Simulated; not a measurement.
C₄₄H₂₈ClN₄Rh⁺, that is RhCl tetraphenylporphyrin with one electron fewer: single points at one geometry.

```yaml
crystal:
  periodic: [false, false, false]
  atoms:
    - {symbol: C, position_ang: [6.734325, -3.889113, -0.015648]}
    - {symbol: C, position_ang: [6.128604, -3.539109, -1.232684]}
    - {symbol: C, position_ang: [4.913800, -2.837222, -1.238355]}
    - {symbol: C, position_ang: [4.291511, -2.477663, -0.025984]}
    - {symbol: C, position_ang: [4.905284, -2.832255, 1.191895]}
    - {symbol: C, position_ang: [6.120360, -3.534196, 1.195929]}
    - {symbol: C, position_ang: [2.996042, -1.729899, -0.035380]}
    - {symbol: C, position_ang: [3.050026, -0.327484, -0.044703]}
    - {symbol: C, position_ang: [4.278284, 0.437259, -0.041370]}
    - {symbol: C, position_ang: [3.923656, 1.760420, -0.041225]}
    - {symbol: C, position_ang: [2.477651, 1.808624, -0.044414]}
    - {symbol: N, position_ang: [1.963226, 0.526054, -0.066274]}
    - {symbol: C, position_ang: [1.729786, 2.996279, -0.035221]}
    - {symbol: C, position_ang: [2.477884, 4.291747, -0.024714]}
    - {symbol: C, position_ang: [2.837951, 4.914884, -1.236450]}
    - {symbol: C, position_ang: [3.541781, 6.128588, -1.229645]}
    - {symbol: C, position_ang: [3.892566, 6.732610, -0.012014]}
    - {symbol: C, position_ang: [3.536990, 6.117819, 1.198974]}
    - {symbol: C, position_ang: [2.833029, 4.903934, 1.193856]}
    - {symbol: C, position_ang: [0.327392, 3.050433, -0.044522]}
    - {symbol: C, position_ang: [-0.437197, 4.278712, -0.041672]}
    - {symbol: C, position_ang: [-1.760416, 3.924047, -0.040954]}
    - {symbol: C, position_ang: [-1.808483, 2.478022, -0.043546]}
    - {symbol: N, position_ang: [-0.525971, 1.963564, -0.065512]}
    - {symbol: C, position_ang: [-2.996084, 1.730252, -0.033985]}
    - {symbol: C, position_ang: [-4.291482, 2.478320, -0.026235]}
    - {symbol: C, position_ang: [-4.906581, 2.833021, 1.190900]}
    - {symbol: C, position_ang: [-6.122195, 3.533958, 1.193549]}
    - {symbol: C, position_ang: [-6.735457, 3.887847, -0.018723]}
    - {symbol: C, position_ang: [-6.128409, 3.537773, -1.235078]}
    - {symbol: C, position_ang: [-4.913043, 2.836806, -1.239212]}
    - {symbol: C, position_ang: [-3.049965, 0.327874, -0.042446]}
    - {symbol: C, position_ang: [-4.278197, -0.436776, -0.039374]}
    - {symbol: C, position_ang: [-3.923728, -1.759957, -0.040355]}
    - {symbol: C, position_ang: [-2.477795, -1.808269, -0.044014]}
    - {symbol: N, position_ang: [-1.963187, -0.525742, -0.064885]}
    - {symbol: C, position_ang: [-1.730032, -2.995912, -0.035329]}
    - {symbol: C, position_ang: [-2.478671, -4.290949, -0.027300]}
    - {symbol: C, position_ang: [-2.828942, -4.907740, 1.190234]}
    - {symbol: C, position_ang: [-3.531545, -6.122415, 1.193760]}
    - {symbol: C, position_ang: [-3.891715, -6.732855, -0.018043]}
    - {symbol: C, position_ang: [-3.546491, -6.123837, -1.234826]}
    - {symbol: C, position_ang: [-2.843830, -4.909469, -1.239892]}
    - {symbol: C, position_ang: [-0.327733, -3.049870, -0.043895]}
    - {symbol: C, position_ang: [0.436891, -4.278166, -0.041488]}
    - {symbol: C, position_ang: [1.760131, -3.923684, -0.041895]}
    - {symbol: C, position_ang: [1.808435, -2.477694, -0.044451]}
    - {symbol: N, position_ang: [0.525895, -1.963072, -0.065361]}
    - {symbol: H, position_ang: [7.687398, -4.439756, -0.011816]}
    - {symbol: H, position_ang: [6.605405, -3.814329, -2.186000]}
    - {symbol: H, position_ang: [4.435059, -2.560637, -2.190087]}
    - {symbol: H, position_ang: [4.419405, -2.551751, 2.138739]}
    - {symbol: H, position_ang: [6.590965, -3.805761, 2.153283]}
    - {symbol: H, position_ang: [5.282181, 0.000459, -0.041721]}
    - {symbol: H, position_ang: [4.574700, 2.640631, -0.041499]}
    - {symbol: H, position_ang: [2.560593, 4.437685, -2.188742]}
    - {symbol: H, position_ang: [3.818082, 6.605309, -2.182660]}
    - {symbol: H, position_ang: [4.444272, 7.685062, -0.007117]}
    - {symbol: H, position_ang: [3.809932, 6.587113, 2.156609]}
    - {symbol: H, position_ang: [2.551481, 4.417392, 2.140044]}
    - {symbol: H, position_ang: [-0.000580, 5.282726, -0.042527]}
    - {symbol: H, position_ang: [-2.640753, 4.574934, -0.041097]}
    - {symbol: H, position_ang: [-4.421135, 2.553103, 2.138145]}
    - {symbol: H, position_ang: [-6.593824, 3.805707, 2.150336]}
    - {symbol: H, position_ang: [-7.688882, 4.437874, -0.015687]}
    - {symbol: H, position_ang: [-6.604081, 3.812271, -2.189172]}
    - {symbol: H, position_ang: [-4.433445, 2.560127, -2.190445]}
    - {symbol: H, position_ang: [-5.281932, 0.000299, -0.038861]}
    - {symbol: H, position_ang: [-4.574794, -2.640119, -0.040559]}
    - {symbol: H, position_ang: [-2.544573, -4.424377, 2.137241]}
    - {symbol: H, position_ang: [-3.799709, -6.595437, 2.150855]}
    - {symbol: H, position_ang: [-4.442879, -7.685618, -0.014446]}
    - {symbol: H, position_ang: [-3.826134, -6.597503, -2.188432]}
    - {symbol: H, position_ang: [-2.571010, -4.428116, -2.191348]}
    - {symbol: H, position_ang: [-0.000224, -5.281928, -0.042153]}
    - {symbol: H, position_ang: [2.640282, -4.574850, -0.042990]}
    - {symbol: Rh, position_ang: [-0.000034, 0.000188, 0.037666]}
    - {symbol: Cl, position_ang: [0.000479, 0.001307, 2.318919]}
basis:
  gaussian: {orbitals: def2-SVP, fitting: {mean_field: def2-universal-jkfit}, initial_orbitals: start.molden}
total_charge: 1
magnetization: {spin_polarized: true, initial_magnetization: 1}
hamiltonian: {xc: pbe, dispersion: d4}
scf: {omitted_lower_state_checks: [starts]}
output: {orbitals: {seedname: orbitals}}
```

The file start.molden holds the orbitals of an earlier run on this structure, at another level or in another basis.

```sh
$ dft run in.yaml --threads 4 --pin off --events-out ev --progress --plain --max-ram 66560MiB --backend cuda --devices 0, --max-vram 37GiB
```

Output, abridged:

```
Functional definition: PBE
4495 factors; integrals over basis functions are off by at most 2.2e-1 eV
mean field evaluation 1: about -67461.3920 eV, gradient 1.3e1 eV
mean field evaluation 2: about -67462.1700 eV, gradient 9.0e-1 eV
mean field evaluation 4: about -67462.1969 eV, gradient 2.9e-1 eV
mean field evaluation 8: about -67462.2192 eV, gradient 2.9e-1 eV
mean field evaluation 16: about -67462.2225 eV, gradient 9.6e-1 eV
mean field evaluation 32: about -67462.2531 eV, gradient 8.3e-5 eV
mean field -67462.25305359 eV, -2479.1920721618 hartree, gradient 1.8e-6 eV, S^2 0.763537; 0 other end points of the search recorded, 0 dependent functions left out
reference -67462.25317332 eV, -2479.1920765618 hartree; 177, 176 occupied and 684, 685 virtual orbitals, 4495 factors
Total energy: -67466.45960860 eV, -2479.3466602073 hartree
Checks for a lower state left out: starts
```

Run time 28 s (4 threads of AMD EPYC 7R13 on a shared host and a share (37 GiB) of an NVIDIA H100 80GB HBM3), peak host memory 1.7 GiB.

First input, but with `hamiltonian: {xc: r2scan, dispersion: d4}` (abridged; 20 s):

```
Functional definition: r2SCAN
mean field evaluation 16: about -67501.8185 eV, gradient 8.5e-6 eV
mean field -67501.81845493 eV, -2480.6460738428 hartree, gradient 8.5e-6 eV, S^2 0.789155
Total energy: -67503.14031196 eV, -2480.6946511926 hartree
Checks for a lower state left out: starts
```

As the first input, with `gaussian: {orbitals: def2-SVP, fitting: {mean_field: def2-universal-jkfit}}`, `hamiltonian: {xc: pbe0, dispersion: d4}` (abridged; 26 s):

```
Functional definition: PBE0
mean field evaluation 16: about -67465.4462 eV, gradient 4.4e-2 eV
mean field evaluation 32: about -67465.4462 eV, gradient 1.2e-4 eV
mean field -67465.44622840 eV, -2479.3094191716 hartree, gradient 9.5e-6 eV, S^2 0.809699
Total energy: -67469.14063304 eV, -2479.4451860382 hartree
Checks for a lower state left out: starts
```

Geometry: PBE-D4/def2-SVP, that of the neutral singlet.

In the def2 sets Rh takes a core potential; there is no spin–orbit coupling. Single mean-field runs in def2-SVP are fitted with def2-universal-jkfit. At PBE-D4/def2-SVP the gap within one spin of the charge 1 doublet nearly closes, so an electron or hole may be smeared out by delocalisation error.
